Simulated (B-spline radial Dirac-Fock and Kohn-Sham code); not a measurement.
## Subshell cross sections of Bh⁵⁺, photon energy 1180 eV

System: bohrium as Bh⁵⁺, [Rn] 5f14 6d2 (predicted ground configuration).

The computed values come from a radial atomic solver: independent-particle photoionisation in a Dirac-Hartree-Slater potential with a Latter tail, all multipoles, thresholds from Dirac-Fock ΔSCF. The asymmetry parameter β is from the dipole term alone. Kinetic energies are from the vacuum level. Open shells are spread statistically over j, without multiplet splitting.

```
subshell  electrons  binding (eV)  kinetic (eV)  σ (kb)     β
   4f5/2          6         891.0         289.0    1050  0.38
   4f7/2          8         864.3         315.7       ?     ?
      5s          2         696.9         483.1    16.2  0.43
   5p1/2          2         596.5         583.5    10.1  0.04
   5p3/2          4         444.7         735.3    66.2  0.57
   5d3/2          4         297.0         883.0    68.0  0.36
   5d5/2          6         274.6         905.4     109  0.93
   5f5/2          6         102.5        1077.5     119  0.87
   5f7/2          8         98.48        1081.5     152  0.92
      6s          2         165.9        1014.1    4.43  0.76
   6p1/2          2         129.9        1050.1    2.58  0.41
   6p3/2          4         99.56        1080.4    13.1  0.80
   6d3/2        0.8         60.67        1119.3    1.83  0.55
   6d5/2        1.2         58.52        1121.5    2.82  1.08
```

Question: What are σ and β for 4f7/2?

Answer: σ = 1370 kb, the largest of all subshells and 46 % of the total, and β = 0.41.
